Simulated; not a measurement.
Task: The mean radii <r> (bohr) of the occupied orbitals of an atom or ion are listed with their occupations. Calculated with a radial shooting solver on a logarithmic mesh with Libxc functionals: Dirac Kohn-Sham, BLYP, spin-unpolarised, spherical densities, finite nucleus; Fermi nuclear charge, rms radius of each element as measured or else 0.836 A^(1/3) + 0.57 fm.

orbital      occ.      <r>
1s1/2           2  0.01281
2s1/2           2  0.05290
2p1/2           2  0.04254
2p3/2           4  0.05333
3s1/2           2   0.1380
3p1/2           2   0.1292
3p3/2           4   0.1486
3d3/2           4   0.1278
3d5/2           6   0.1334
4s1/2           2   0.2987
4p1/2           2   0.2961
4p3/2           4   0.3337
4d3/2           4   0.3287
4d5/2           6   0.3397
4f5/2           6   0.3250
4f7/2           8   0.3303
5s1/2           2   0.6140
5p1/2           2   0.6350
5p3/2           4   0.7145
5d3/2           4   0.7887
5d5/2           6   0.8161
6s1/2           1    1.331
6p1/2           2    1.465
6p3/2           4    1.681
5f5/2           3    1.154
5f7/2           4    1.181
7p1/2    0.333333    3.411
7p3/2    0.666667    3.795

Name the element and its charge. Open shells, if any, are shared by 2j + 1.

Result: Z = 96, curium, charge +3: Cm3+ in [Xe] 4f14 5d10 5f7 6s1 6p6 7p1. The 1s radius gives Z: for a bare nucleus <r> = (2 gamma + 1)/(2Z) with gamma = sqrt(1 - (Z/c)^2), 0.01264 bohr for Z = 96, and screening makes it slightly larger (0.01281 here). The occupations add up to 93, and the charge is Z minus that.

The run behind this took 0.22 s on one thread (processor not recorded).
